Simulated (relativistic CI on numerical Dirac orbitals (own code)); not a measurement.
# Pa³⁺: O4,5 absorption edge

Computed with this model: Dirac-Coulomb-Breit CI, separate exchange-only KLI orbitals for each configuration, a model potential for QED, valence Slater integrals scaled by 0.8, multiplet model of core-to-valence dipole absorption; configurations [Rn] 5f2 → [Xe] 4f14 5d9 5f3 6s2 6p6; 300 K; Lorentzian 1.5 eV and Gaussian 0.3 eV FWHM. Energies are those of the free ion, without screening or charge transfer. The branching ratio is the share of the lower-energy edge in the whole absorption, uncertain by about 0.02 where the edges overlap. S is read from ⟨S²⟩ = S(S + 1).

Field parameters in Wybourne normalisation; cubic f-shell fields have B⁴₄ = √(5/14) B⁴₀ and B⁶₄ = −√(7/2) B⁶₀. The field is a parameter set, without covalency.

Computed curve for Oh, B40 = 6900, B60 = 2180 cm⁻¹, scaled to 100 at the maximum (points under 2 are left out and the grid is thinned):

(Energy (eV), Intensity): (91.50, 2.0), (92.25, 2.9), (92.75, 4.0), (93.50, 6.8), (94.25, 10.4), (94.75, 10.9), (95.50, 9.9), (96.00, 9.1), (96.75, 7.7), (97.50, 5.1), (98.00, 4.4), (98.75, 4.6), (99.50, 5.9), (100.00, 7.1), (100.75, 9.9), (101.50, 16.9), (102.00, 26.3), (102.75, 55.1), (103.50, 50.5), (104.00, 30.4), (104.75, 16.0), (105.25, 13.3), (106.00, 14.4), (106.75, 17.1), (107.25, 17.5), (108.00, 24.6), (108.75, 48.6), (109.25, 78.5), (110.00, 98.0), (110.75, 78.0), (111.25, 73.3), (112.00, 36.6), (112.75, 17.1), (113.25, 11.5), (114.00, 7.2), (114.50, 5.5), (115.25, 4.0), (116.00, 3.0), (116.50, 2.6), (117.25, 2.1)

The ground state has S = 0.96, and the centroid lies at 106.86 eV.
